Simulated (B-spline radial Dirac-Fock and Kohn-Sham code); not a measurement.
ΔSCF core binding energies without Breit or QED terms, calculated with a B-spline atomic structure program.

A sound run for atomic protactinium, configuration [Rn] 5f2 6d1 7s2: The ground state converged in 12 iterations, with total energy -27274.23087 Ha, virial ratio 1.82281 and highest orbital energy -4.96 eV. ΔSCF binding energies: K (1s) 113306.5 eV, L3 (2p3/2) 16791.3 eV, M5 (3d5/2) 3453.2 eV.

A second run, with one unsound setting: The ground state converged in 18 iterations, with total energy -30801.79287 Ha, virial ratio 1.11027 and highest orbital energy -1.22 eV. ΔSCF binding energies: K (1s) 47518.0 eV, L3 (2p3/2) 16242.0 eV, M5 (3d5/2) 2942.9 eV.

```
iter   energy (Ha)        error
   1   -28992.04154314  1.04e+02
   2   -35576.89172484  1.93e+01
   3   -30502.15707867  4.00e+01
   4   -30778.01371264  8.08e+00
   5   -30796.81607059  5.43e+00
   6   -30801.46171012  8.77e-01
   7   -30801.17179648  1.15e-01
   8   -30801.72070200  3.93e-02
   9   -30801.78902814  8.79e-03
  17   -30801.79287382  1.14e-06
  18   -30801.79287382  3.42e-07
```

Question: Which fault fits the second run best?
A. mesh too coarse
B. too few quadrature points
C. speed of light below Z
D. overfilled shell

Answer: C. The input had c_factor = 0.3157: c_factor makes c so small that Zα exceeds 1, so any numbers that come out have no meaning.
